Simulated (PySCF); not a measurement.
## Magnetic susceptibility: B(pzH)Br3 (SMILES BrB(Br)(Br)<-n1ccc[nH]1)

Geometry (Å), atoms numbered from 1 in this order:
```xyz
13

B    -0.0478    0.0574   -1.9072
N    -0.0028    0.0919   -0.3339
C    -0.8514    0.6836    0.5038
C    -0.5100    0.3450    1.8069
C     0.5887   -0.4850    1.6961
N     0.8590   -0.6157    0.3962
H    -1.6453    1.3106    0.1476
H    -0.9990    0.6664    2.7016
H     1.1741   -0.9737    2.4486
H     1.6112   -1.1215   -0.0652
Br    1.7975   -0.4667   -2.4970
Br   -0.5675    1.8668   -2.5317
Br   -1.4068   -1.3591   -2.3657
```

Theory: GIAO KT3/def2-SVP magnetisability, rotational g tensor and spin-rotation constants, non-relativistic, gas phase (PySCF 2.14.0). Geometry: GFN2-xTB.

The calculation is non-relativistic, which matters for the atoms heavier than Zn.

Task: What are the magnetisability and the molar susceptibility?

Result: Isotropic -2217 × 10⁻³⁰ J/T², or -133.5 × 10⁻⁶ cm³/mol; principal values -2689, -2009, -1953 × 10⁻³⁰ J/T², anisotropy 709 × 10⁻³⁰ J/T² (root of half the summed squared differences of the principal values). The susceptibility is in cgs units.

Task: Split it along the inertial axes a, b, c into diamagnetic and paramagnetic parts about the centre of mass, with the quadrupole moment.

Result: 
```
axis  χ (10⁻⁶ cm³/mol)  diamagnetic (10⁻⁶ cm³/mol)  paramagnetic (10⁻⁶ cm³/mol)  summed x² of all electrons (Å²)  quadrupole Θ (D Å)
   a            -117.8                     -1937.8                       1820.0                            337.4              +19.48
   b            -121.0                     -2338.9                       2217.9                            242.8               -1.74
   c            -161.8                     -2461.6                       2299.8                            213.9              -17.74
```
Anisotropies 2χaa − χbb − χcc = +47.3 and 2χbb − χaa − χcc = +37.5 × 10⁻⁶ cm³/mol. Θ is traceless in Buckingham's convention.

Task: And the rotational g tensor?

Result: 
```csv
axis,rotational constant (GHz),g,nuclear part,electronic part
a,0.5472,-0.0103,0.4577,-0.4679
b,0.4788,-0.0054,0.4934,-0.4989
c,0.4570,+0.0056,0.4994,-0.4938
```
Asymmetric top; isotopes 11B, 79Br, 12C, 1H, 14N; no vibrational averaging.

Run time: the PySCF run behind this (13 atoms in its input) took 76 s of wall time on one thread of Arm Neoverse V1, with a peak memory of 0.91 GiB. The host was shared with other jobs, which can slow a run.
